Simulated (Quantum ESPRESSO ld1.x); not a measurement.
No52+, configuration [Kr] 4d10 4f3 7p1 (not the ground configuration). Method: scalar-relativistic Kohn-Sham, LDA (Slater exchange, Perdew-Zunger correlation), spin-unpolarised, spherical densities, point nucleus; computed with ld1.x of Quantum ESPRESSO 7.5. Some entries of the table are withheld. Estimate them.

| orbital | occ. | eigenvalue (eV) | <1/r> (bohr^-1) | <r> (bohr) |
|---|---|---|---|---|
| 1s | 2 | -152957.909 | 151.3 | 0.01158 |
| 2s | 2 | -31881.519 | (1) | 0.04859 |
| 2p | 6 | -25835.436 | 27.62 | 0.04692 |
| 3s | 2 | -10175.264 | 13.03 | (2) |
| 3p | 6 | -8529.266 | 10.83 | 0.1319 |
| 3d | 10 | -7357.927 | 9.902 | 0.1205 |
| 4s | 2 | -4378.650 | 6.017 | 0.2578 |
| 4p | 6 | (3) | 5.191 | 0.2775 |
| 4d | 10 | -3343.895 | 4.766 | 0.2788 |
| 4f | 3 | -2936.337 | 4.479 | 0.2570 |
| 7p | 1 | -975.376 | 1.343 | 1.085 |

Answer. 
(1) 2s <1/r> (bohr^-1): 35.65
(2) 3s <r> (bohr): 0.1253
(3) 4p eigenvalue (eV): -3803.729

The run behind this took 1.4 s (wall time) on one thread (processor not recorded).
